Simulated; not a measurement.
Reaction (formal exchange of groups at a C–O bond): `C=CO[Si](O)(O)O` + `C[SiH2]O[SiH3]` → `C=C[SiH](C)O[SiH3]` + `O[Si](O)(O)O`

Computed with an electronic-structure code on PBE0-D4/def2-TZVP structures; ΔE is electronic, products minus reactants. CCSD(T)/CBS adds triple-zeta CCSD(T) − MP2 to the extrapolated MP2 energy (def2 sets, frozen cores). This one scheme is used for every species. Functionals use def2-TZVPP. B3LYP here is the variant with VWN-RPA as its local correlation; programs differ in this. Each species was taken in one conformer, which may not be the lowest.

```
             level  ΔE (kcal/mol)
            B2PLYP          -16.9
            r2SCAN          -16.6
              PBE0          -16.6
             B3LYP          -15.5
    MP2/def2-TZVPP          -19.3
SCS-MP2/def2-TZVPP          -18.1
    MP2/def2-QZVPP          -19.8
      HF/CBS(def2)          -15.3
```

Problem. What does CCSD(T)/CBS give? (Best estimate.)

Solution. The calculation gave: -19.0 kcal/mol. The listed levels differ from it by 2.1, 2.4, 2.4, 3.5, -0.3, 0.9, -0.8, 3.7 kcal/mol.

Largest T1 diagnostic among the species: 0.012.

In def2-TZVPP, CCSD(T) changes the Hartree–Fock value by −2.7 kcal/mol (the triples alone add −0.1 kcal/mol) and MP2 changes it by −3.9 kcal/mol. From PBE to PBE0 (25 % exact exchange), in def2-TZVPP and without D4, ΔE moves by −0.8 kcal/mol.

CCSD(T)/CBS has its own doubt, a few kJ/mol and more with outer-core shells, so smaller differences from it don't rank the levels.

Wall times of runs on species here (9 to 16 atoms): PBE0-D4/def2-TZVPP single point (4 runs), 2.9 to 8 s each on 2 to 3 threads, plus one NVIDIA H100 GPU for 2 of the runs; PBE0-D4/def2-TZVP vibrational analysis (3 runs), 4.1 to 7.6 min each on 2 to 3 threads, plus one NVIDIA H100 GPU for one of the runs. The processor was AMD EPYC 7R13 (where recorded). Some hosts and some GPUs were shared with other jobs. The program was a development build.
